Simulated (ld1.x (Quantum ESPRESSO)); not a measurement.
**Before and after: TM semilocal potential for thorium**

| Quantity | Value |
| --- | --- |
| Element | thorium (Th) |
| Generator | ld1.x (Quantum ESPRESSO) 7.5 |
| Type | norm-conserving Troullier–Martins (semilocal form) |
| Functional | PBE |
| Relativity | scalar-relativistic |
| Frozen core | [Rn] |
| Valence charge | 4 |
| Reference configuration | 5f0 6d2 7s1.5 7p0 (charge +0.5) |
| Partial waves | 7p (bound, empty): rc 4.10 bohr; 6d (bound): rc 2.75 bohr; 5f (bound, empty): rc 1.10 bohr; 7s (bound): rc 3.25 bohr |
| Local potential | the s channel |
| Core correction | a·sin(br)/r model core inside 1.15 bohr |

Change: wave 7s (bound): rc 3.25 bohr becomes 7s (bound): rc 4.92 bohr.

Cutoffs: the cutoffs (Ry, on a coarse ladder) from which the occupation-weighted sum of valence levels, in a spherical-Bessel basis at the reference potential, stays within 10 and 1 mRy of its value at 400 Ry; they do not see the model core or the augmentation charge, which bear on the density cutoff. Errors are all-electron minus pseudo energies relative to the spin-unpolarised reference configuration.

Task: What does the change do?

Result: The potential gets softer (8 Ry and 18 Ry → 8 Ry and 15 Ry); of the 7 tests that both files solve, the error grows in 6 and shrinks in 0 by more than 15 % and 0.3 meV (median size 33.2 → 81.1 meV); neither file shows a bound ghost. A larger radius leaves more room for a smooth pseudo-wave, so fewer plane waves are needed. More of the atom is replaced by a form fitted at one configuration, so other configurations suffer. A semilocal file is local in each channel, so a ghost entry of none says nothing of the separable form that plane-wave codes build from it.

```csv
quantity,base,changed
"cutoff, loose",8 Ry,8 Ry
"cutoff, tight",18 Ry,15 Ry
bound ghosts,none,none
"error for 5f0 6d2 7s2 7p0, meV [ΔE -2.81 eV]",-0.1,+0.7
"error for 5f0 6d2 7s1 7p0, meV [ΔE 4.07 eV]",-3.4,-4.6
"error for 5f0 6d2 7s0 7p0, meV [ΔE 16.26 eV]",-42,-96
"error for 5f0 6d1 7s0 7p0, meV [ΔE 35.07 eV]",-238,-417
"error for 5f1 6d1 7s2 7p0, meV [ΔE -2.63 eV]",-448,-417
"error for 5f0 6d2 7s0 7p2, meV [ΔE 3.87 eV]",-33,-81
"error for 5f0 6d2 7s0 7p1, meV [ΔE 8.09 eV]",-24,-70
```

Base: The cutoffs count occupied waves only; the empty 5f level needs 110 Ry at the loose tolerance. Changed file: The cutoffs count occupied waves only; the empty 5f level needs 110 Ry at the loose tolerance.

Run times: of two timed runs behind this, the shorter took 2.2 s of wall time and the longer 3.3 s, on one thread (processor not recorded).
